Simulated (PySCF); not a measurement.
Compound: C9H13S (charge +1).
Bonds: C1–C2, C2–C3, C2–C4, C2–C5, C5–C6 (aromatic), C6–C7 (aromatic), C7–C8 (aromatic), C8–S9 (aromatic), S9–C10 (aromatic), C5–C10 (aromatic). Hydrogens: H11, H12, H13 on C1; H14, H15, H16 on C3; H17, H18, H19 on C4; H20 on C6; H21 on C7; H22 on C8; H23 on C10.

Method: PySCF, PBE0-D3(BJ)/def2-SVP geometry optimisation, gas phase.

**Question.** What internal coordinates does the optimisation give?

**Answer.** 
```json
{"bond": "C1–C2, C2–C4", "length (bohr)": "2.906"}
{"bond": "C2–C3", "length (bohr)": "2.888"}
{"bond": "C2–C5", "length (bohr)": "2.886"}
{"bond": "C5–C6", "length (bohr)": "2.664"}
{"bond": "C6–C7", "length (bohr)": "2.636"}
{"bond": "C7–C8", "length (bohr)": "2.613"}
{"bond": "C8–S9", "length (bohr)": "3.172"}
{"bond": "S9–C10", "length (bohr)": "3.183"}
{"bond": "C5–C10", "length (bohr)": "2.625"}
{"bond": "C1–H11 and 8 like bonds", "length (bohr)": "2.079"}
{"bond": "C6–H20", "length (bohr)": "2.064"}
{"bond": "C7–H21", "length (bohr)": "2.065"}
{"bond": "C8–H22", "length (bohr)": "2.068"}
{"bond": "C10–H23", "length (bohr)": "2.065"}
```

Bonds in one row agree within 0.02 bohr and their mean is given. A selection of angles:
```json
{"angle": "C2–C1–H11", "degrees": "109.3"}
{"angle": "C2–C1–H12", "degrees": "112.5"}
{"angle": "C2–C1–H13", "degrees": "111.4"}
{"angle": "H11–C1–H12", "degrees": "107.2"}
{"angle": "C1–C2–C3", "degrees": "109.0"}
{"angle": "C1–C2–C5", "degrees": "108.1"}
{"angle": "C3–C2–C5", "degrees": "111.9"}
{"angle": "H14–C3–H16", "degrees": "109.1"}
{"angle": "C2–C5–C6", "degrees": "119.7"}
{"angle": "C2–C5–C10", "degrees": "121.3"}
{"angle": "C6–C5–C10", "degrees": "119.0"}
{"angle": "C5–C6–C7", "degrees": "124.9"}
{"angle": "C5–C6–H20", "degrees": "117.9"}
{"angle": "C7–C6–H20", "degrees": "117.2"}
{"angle": "C6–C7–C8", "degrees": "122.9"}
{"angle": "C6–C7–H21", "degrees": "119.1"}
{"angle": "C8–C7–H21", "degrees": "117.9"}
{"angle": "C7–C8–S9", "degrees": "123.0"}
{"angle": "C7–C8–H22", "degrees": "122.3"}
{"angle": "S9–C8–H22", "degrees": "114.6"}
{"angle": "C8–S9–C10", "degrees": "104.1"}
{"angle": "S9–C10–H23", "degrees": "112.5"}
{"angle": "C5–C10–S9", "degrees": "126.0"}
{"angle": "C5–C10–H23", "degrees": "121.5"}
```

Dihedral angles: C1–C2–C5–C6 60° (synclinal).

The C–C distances run from 1.383 Å (C7–C8, aromatic) to 1.538 Å (C1–C2, drawn single), a spread of 0.155 Å. C8 (aromatic CH next to a ring sulfur) is planar (angles 123.0°, 122.3° and 114.6°, sum 360.0°, 0.00 Å off the plane of its three neighbours). C6 (aromatic CH carbon) is planar (angles 124.9°, 117.9° and 117.2°, sum 360.0°, 0.00 Å off the plane of its three neighbours). The 6-membered ring C5–C6–C7–C8–S9–C10 has internal angles of 104.1° to 126.0°; it is planar, 0.00 Å rms from its mean plane, widest ring torsion 0°. Of the pairs four or more bonds apart, C3···H23 is among the closest relative to their van der Waals radii: 2.44 Å, 84 % of the sum of Bondi's values. S9 (ring sulfur) is bent (angle 104.1°). C7 (aromatic CH carbon) is planar (angles 122.9°, 119.1° and 117.9°, sum 360.0°, 0.00 Å off the plane of its three neighbours).

Point group: Cs (every atom within 0.08 Å of its image). Whether it is a minimum is left open (no frequencies).

Time and hardware: the PBE0-D3(BJ)/def2-SVP geometry optimisation behind this (23 atoms in its input) took 5.7 min of wall time on one thread of Arm Neoverse V1, with a peak memory of 1 GiB. The host was shared, so the time is rough.
